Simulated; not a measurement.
Problem. These are the eigenvalues of the occupied orbitals of an atom or ion with whole-number occupations (hartree). Method: non-relativistic Kohn-Sham, SCAN, spin-polarised, spherical densities, point nucleus; meta-GGA in the generalised Kohn-Sham scheme; computed with a radial shooting solver on a logarithmic mesh with Libxc functionals.

orbital  eigenvalue
1s up     -4958.911
1s down   -4958.911
2s up     -886.4094
2s down   -886.4085
2p up     -861.5324
2p down   -861.5307
3s down   -234.8330
3s up     -234.8329
3p down   -222.1782
3p up     -222.1779
3d up     -198.5639
3d down   -198.5634
4s up     -64.43863
4s down   -64.43714
4p up     -58.26734
4p down   -58.26537
4d up     -46.73586
4d down   -46.73295
4f up     -30.65048
4f down   -30.64753
5s up     -15.12138
5s down   -15.11562
5p up     -12.49936
5p down   -12.49340
5d up      -7.80064
5d down    -7.79316
6s up      -2.49003
6s down    -2.41953
5f up      -2.02934
5f down    -2.01396
6p up      -1.71831
6p down    -1.64366
6d up      -0.58939
7s up      -0.43069
7s down    -0.39149

Which element is it, and in what charge state? The configuration may be excited. Open shells, if any, are filled with parallel spins first.

Solution. Z = 106, seaborgium, charge +1: Sg+ in [Rn] 5f14 6d3 7s2. The list shows which subshells hold electrons but not how many an open one holds; the 1s level, -4958.9 hartree, gives Z - s = 99.6 by -(Z - s)^2/2, which with screening narrows Z to a few neighbours, and the depths of the outer levels then fix element, charge and occupations together.

The run behind this took 2 s (wall time) on one thread (processor not recorded).
